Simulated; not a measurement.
**Molecular dynamics of Si₁₆F, charge -1**

Input file:

```yaml
accuracy: low
crystal:
  lattice:
    - [0.0, 5.43, 5.43]
    - [5.43, 0.0, 5.43]
    - [5.43, 5.43, 0.0]
  atoms:
    - { symbol: Si, position: [-0.00026327, 0.0012213, -0.00070513] }
    - { symbol: Si, position: [0.12580805, 0.12653295, 0.12564331] }
    - { symbol: Si, position: [0.00112305, 0.00113718, 0.49880058] }
    - { symbol: Si, position: [0.12591403, 0.12659789, 0.6215702] }
    - { symbol: Si, position: [0.00019664, 0.50012122, 0.00013913] }
    - { symbol: Si, position: [0.12558412, 0.62345268, 0.12537385] }
    - { symbol: Si, position: [0.00040131, 0.49996008, 0.4992362] }
    - { symbol: Si, position: [0.12634554, 0.6252282, 0.62406895] }
    - { symbol: Si, position: [0.49905171, 0.00097814, 0.00091513] }
    - { symbol: Si, position: [0.62200562, 0.12653422, 0.12564579] }
    - { symbol: Si, position: [0.49893335, 0.00114098, 0.49879801] }
    - { symbol: Si, position: [0.62563913, 0.12333277, 0.62538308] }
    - { symbol: Si, position: [0.49953577, 0.50011747, 0.00014409] }
    - { symbol: Si, position: [0.62400877, 0.62490302, 0.12707295] }
    - { symbol: Si, position: [0.50052757, 0.49771448, 0.50124782] }
    - { symbol: Si, position: [0.62435911, 0.625236, 0.62407723] }
    - { symbol: F, position: [0.74851708, 0.75698191, 0.7459238] }
total_charge: -1
basis:
  ecutwfc: 420.0
kpoints:
  mp_grid: { grid: [2, 2, 2] }
hamiltonian:
  xc: pbe
  dispersion: d3bj
  pseudopotentials: { kind: paw, paw: { folder: soft_1 } }
scf:
  occupations: { method: fermi_dirac, width: 0.002 }
  lower_state_search: "off"
  max_iter: 100
md:
  timestep: 2
  n_steps: 130
  ensemble: nvt_nose_hoover
  temperature: 1200.0
  initial_velocities: maxwell_boltzmann
  seed: 454789
  nose_hoover: { tau: 200.0, chain_length: 1 }
```

Command:

```bash
$ dft run input.yaml --threads 1 --pin off --max-ram 3072MiB --backend cpu --events-out ev --progress --plain --runs-dir out
```

It starts from a partly relaxed structure (largest force component 0.07 eV/Å).

Output, in part (step lines):

```
md step     0: t =     0.00 fs  T =  1200.0 K  F+E_penalty+E_count = -10977.01537442 eV  E_kin = 2.481792 eV  conserved = -10974.53358244 eV  (11 SCF iters)
md step     1: t =     2.00 fs  T =  1182.3 K  F+E_penalty+E_count = -10976.97841593 eV  E_kin = 2.445205 eV  conserved = -10974.53321228 eV  (8 SCF iters)
md step     2: t =     4.00 fs  T =  1132.0 K  F+E_penalty+E_count = -10976.87355832 eV  E_kin = 2.341115 eV  conserved = -10974.53245339 eV  (8 SCF iters)
md step     3: t =     6.00 fs  T =  1054.5 K  F+E_penalty+E_count = -10976.71228774 eV  E_kin = 2.180925 eV  conserved = -10974.53140826 eV  (8 SCF iters)
md step     4: t =     8.00 fs  T =   957.7 K  F+E_penalty+E_count = -10976.51066972 eV  E_kin = 1.980600 eV  conserved = -10974.53019886 eV  (8 SCF iters)
md step     5: t =    10.00 fs  T =   850.4 K  F+E_penalty+E_count = -10976.28744006 eV  E_kin = 1.758767 eV  conserved = -10974.52895258 eV  (4 SCF iters)
md step     6: t =    12.00 fs  T =   742.1 K  F+E_penalty+E_count = -10976.06198039 eV  E_kin = 1.534696 eV  conserved = -10974.52779215 eV  (3 SCF iters)
md step     7: t =    14.00 fs  T =   641.3 K  F+E_penalty+E_count = -10975.85231438 eV  E_kin = 1.326291 eV  conserved = -10974.52683741 eV  (4 SCF iters)
[... lines left out ...]
```

The steps, from the saved trajectory:

```json
{"time (fs)": "0", "T (K)": "1200", "potential energy less start (eV)": "0.000", "conserved less start (meV/atom)": "0.00"}
{"time (fs)": "8", "T (K)": "958", "potential energy less start (eV)": "0.505", "conserved less start (meV/atom)": "0.20"}
{"time (fs)": "16", "T (K)": "555", "potential energy less start (eV)": "1.342", "conserved less start (meV/atom)": "0.43"}
{"time (fs)": "24", "T (K)": "417", "potential energy less start (eV)": "1.629", "conserved less start (meV/atom)": "0.42"}
{"time (fs)": "32", "T (K)": "537", "potential energy less start (eV)": "1.384", "conserved less start (meV/atom)": "0.28"}
{"time (fs)": "40", "T (K)": "655", "potential energy less start (eV)": "1.146", "conserved less start (meV/atom)": "0.18"}
{"time (fs)": "48", "T (K)": "571", "potential energy less start (eV)": "1.330", "conserved less start (meV/atom)": "0.20"}
{"time (fs)": "56", "T (K)": "341", "potential energy less start (eV)": "1.817", "conserved less start (meV/atom)": "0.36"}
{"time (fs)": "64", "T (K)": "258", "potential energy less start (eV)": "1.996", "conserved less start (meV/atom)": "0.41"}
{"time (fs)": "72", "T (K)": "411", "potential energy less start (eV)": "1.687", "conserved less start (meV/atom)": "0.28"}
{"time (fs)": "80", "T (K)": "579", "potential energy less start (eV)": "1.355", "conserved less start (meV/atom)": "0.23"}
{"time (fs)": "88", "T (K)": "637", "potential energy less start (eV)": "1.259", "conserved less start (meV/atom)": "0.26"}
{"time (fs)": "96", "T (K)": "637", "potential energy less start (eV)": "1.286", "conserved less start (meV/atom)": "0.31"}
{"time (fs)": "104", "T (K)": "663", "potential energy less start (eV)": "1.260", "conserved less start (meV/atom)": "0.31"}
{"time (fs)": "112", "T (K)": "729", "potential energy less start (eV)": "1.156", "conserved less start (meV/atom)": "0.27"}
{"time (fs)": "120", "T (K)": "765", "potential energy less start (eV)": "1.116", "conserved less start (meV/atom)": "0.28"}
{"time (fs)": "128", "T (K)": "788", "potential energy less start (eV)": "1.111", "conserved less start (meV/atom)": "0.34"}
{"time (fs)": "136", "T (K)": "876", "potential energy less start (eV)": "0.971", "conserved less start (meV/atom)": "0.28"}
{"time (fs)": "144", "T (K)": "935", "potential energy less start (eV)": "0.899", "conserved less start (meV/atom)": "0.23"}
{"time (fs)": "152", "T (K)": "855", "potential energy less start (eV)": "1.117", "conserved less start (meV/atom)": "0.27"}
{"time (fs)": "160", "T (K)": "683", "potential energy less start (eV)": "1.519", "conserved less start (meV/atom)": "0.33"}
{"time (fs)": "168", "T (K)": "524", "potential energy less start (eV)": "1.885", "conserved less start (meV/atom)": "0.38"}
{"time (fs)": "176", "T (K)": "465", "potential energy less start (eV)": "2.038", "conserved less start (meV/atom)": "0.38"}
{"time (fs)": "184", "T (K)": "508", "potential energy less start (eV)": "1.983", "conserved less start (meV/atom)": "0.35"}
{"time (fs)": "192", "T (K)": "575", "potential energy less start (eV)": "1.883", "conserved less start (meV/atom)": "0.29"}
{"time (fs)": "200", "T (K)": "563", "potential energy less start (eV)": "1.953", "conserved less start (meV/atom)": "0.30"}
{"time (fs)": "208", "T (K)": "498", "potential energy less start (eV)": "2.130", "conserved less start (meV/atom)": "0.45"}
{"time (fs)": "216", "T (K)": "616", "potential energy less start (eV)": "1.931", "conserved less start (meV/atom)": "0.42"}
{"time (fs)": "224", "T (K)": "873", "potential energy less start (eV)": "1.463", "conserved less start (meV/atom)": "0.29"}
{"time (fs)": "232", "T (K)": "1024", "potential energy less start (eV)": "1.236", "conserved less start (meV/atom)": "0.28"}
{"time (fs)": "240", "T (K)": "1037", "potential energy less start (eV)": "1.304", "conserved less start (meV/atom)": "0.39"}
{"time (fs)": "248", "T (K)": "1083", "potential energy less start (eV)": "1.303", "conserved less start (meV/atom)": "0.36"}
{"time (fs)": "256", "T (K)": "1123", "potential energy less start (eV)": "1.321", "conserved less start (meV/atom)": "0.34"}
```

The run went to its last step. The conserved energy stayed within 0.47 meV per atom of its start (net change 0.4 meV per atom), so the integration is sound. The mean temperature of the second half is 36 % below the set value. A run of 0.26 ps of so small a system gives no equilibrium averages. The smearing is very narrow for this mesh. Limits of this set-up: a small cell, in which the defect meets its images, low accuracy level, charged cell in a uniform background, uncorrected.

Mean squared displacements from the first frame to the last, about the centre of mass: Si 0.03 Å², F 0.12 Å².

Last frame:

```xyz
17
Lattice="0.0000 5.4300 5.4300 5.4300 0.0000 5.4300 5.4300 5.4300 0.0000" Properties=species:S:1:pos:R:3
Si 0.071 0.159 -0.002
Si 1.323 1.508 1.484
Si 2.652 2.799 0.092
Si 4.201 4.106 1.417
Si 2.791 0.024 2.840
Si 4.157 1.335 4.063
Si 5.459 2.626 2.541
Si 6.883 3.866 3.951
Si -0.016 2.746 2.672
Si 1.319 4.118 4.133
Si 2.790 5.349 2.867
Si 4.035 6.924 4.148
Si 2.633 2.617 5.403
Si 3.924 4.068 6.811
Si 5.455 5.365 5.375
Si 6.828 6.656 6.655
F 7.871 8.137 7.981
```

Time of the run: 12 min on 1 thread of Arm Neoverse V1, on a shared host, peak memory 0.61 GiB.
